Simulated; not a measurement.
`CN(C)C=O` + `N[Si](O)(F)Cl` → `CN[Si](O)(F)Cl` + `CNC=O`  (substitution at a C–N bond)

Calculated with an electronic-structure code (gas phase, PBE0-D4/def2-TZVP geometries, no zero-point term in ΔE). CCSD(T)/CBS adds triple-zeta CCSD(T) − MP2 to the extrapolated MP2 energy (def2 sets, frozen cores). Functionals use def2-TZVPP. Each species was taken in one conformer, which may not be the lowest.

`CN(C)C=O`:

Cartesian coordinates in Å:
```
C 1.099 0.760 0.278
N -0.128 0.081 -0.046
C -0.152 -1.351 0.055
C -1.218 0.785 -0.430
O -1.279 1.988 -0.538
H 0.942 1.829 0.147
H 1.910 0.429 -0.379
H 1.391 0.560 1.314
H 0.586 -1.806 -0.615
H -1.140 -1.721 -0.220
H 0.068 -1.679 1.076
H -2.079 0.124 -0.643
```

`N[Si](O)(F)Cl`:

Cartesian coordinates in Å:
```
N -0.588 -0.973 -0.427
Si 0.133 0.513 -0.080
O 1.390 0.353 0.931
F 0.759 1.259 -1.329
Cl -1.337 1.724 0.646
H -1.545 -1.020 -0.733
H -0.040 -1.748 -0.764
H 1.228 -0.107 1.756
```

`CN[Si](O)(F)Cl`:

Z-matrix (Å, degrees):
```
C
N 1 1.451
H 1 1.095 2 112.9
H 1 1.093 2 110.8 3 121.9
H 1 1.092 2 109.6 3 -119.8
Si 2 1.687 1 124.0 3 90.8
H 2 1.008 1 114.0 3 -63.4
F 6 1.587 2 105.6 1 -179.5
O 6 1.623 2 112.4 1 57.8
Cl 6 2.037 2 115.4 1 -61.4
H 9 0.959 6 116.3 2 49.2
```

`CNC=O`:

Z-matrix (Å, degrees):
```
C
N 1 1.441
H 1 1.093 2 111.3
H 1 1.093 2 111.3 3 121.7
H 1 1.089 2 107.5 3 -119.2
C 2 1.351 1 122.9 3 120.1
H 2 1.005 1 119.4 3 -60.1
O 6 1.209 2 125.5 1 -0.1
H 6 1.106 2 112.0 1 180.0
```

| level | ΔE (kJ/mol) |
| --- | --- |
| ωB97X-V | 20.8 |
| SCS-MP2/def2-TZVPP | 23.0 |
| CCSD(T)/def2-TZVPP | 23.3 |
| MP2/def2-QZVPP | 25.6 |

Task: What does CCSD(T)/CBS give? (Best estimate.)

Result: the program gave: +22.9 kJ/mol. The listed levels differ from it by -2.1, 0.1, 0.4, 2.7 kJ/mol.

Largest T1 diagnostic among the species: 0.015.

In def2-TZVPP, CCSD(T) changes the Hartree–Fock value by +6.8 kJ/mol (the triples alone add +1.5 kJ/mol) and MP2 changes it by +9.3 kJ/mol.

CCSD(T)/CBS has its own doubt, a few kJ/mol and more with outer-core shells, so smaller differences from it don't rank the levels.

Wall times of runs on species here (8 to 12 atoms): PBE0-D4/def2-TZVPP single point (4 runs), 2.5 to 3.8 s each; wB97X-V/def2-TZVPP single point (4 runs), 5.5 to 8.5 s each; MP2/def2-QZVPP single point (4 runs), 19 to 23 s each; PBE0-D4/def2-TZVP relaxation (4 runs), 16 to 59 s each; PBE0-D4/def2-TZVP vibrational analysis (3 runs), 94 s to 2 min each; CCSD(T)/def2-TZVPP single point (4 runs), 67 s to 4.9 min each. They ran on 2 to 4 threads of various AMD EPYC and Arm Neoverse processors. The hosts were shared with other jobs. The program was a development build.
